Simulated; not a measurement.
Cm40+, configuration [Kr] 4d10 4f10. Calculated with a radial shooting solver on a logarithmic mesh with Libxc functionals: scalar-relativistic Kohn-Sham, PBE, spin-polarised, spherical densities, finite nucleus; open shells are filled with parallel spins first (spin-orbit coupling, left out, can overturn this in heavy ions); Fermi nuclear charge, rms radius 5.8153 fm.

Unscreened Slater integrals over Kohn-Sham orbitals (eV). They are taken over the spin-up orbitals.

integral,value
"F0(4f,4f)",81.952
"F2(4f,4f)",43.450
"F4(4f,4f)",28.363
"F6(4f,4f)",20.754
"F0(4f,4d)",78.534
"F2(4f,4d)",39.196
"F4(4f,4d)",25.463
"G1(4f,4d)",40.941
"G3(4f,4d)",28.001
"G5(4f,4d)",20.499
"F0(4f,4p)",79.194
"F2(4f,4p)",40.093
"G2(4f,4p)",32.437
"G4(4f,4p)",23.628
"F0(4d,4d)",76.748
"F2(4d,4d)",39.160
"F4(4d,4d)",26.584
"F0(4d,4p)",77.266
"F2(4d,4p)",39.649
"G1(4d,4p)",49.671
"G3(4d,4p)",31.653
"F0(4p,4p)",77.983
"F2(4p,4p)",40.637

Derived for the open shells (J is the average intra-shell exchange parameter used in DFT+U). 4f: F4/F2 = 0.653, F6/F2 = 0.478, J = (286 F2 + 195 F4 + 250 F6)/6435 = 3.597 eV.

The run behind this took 0.19 s on one thread (processor not recorded).
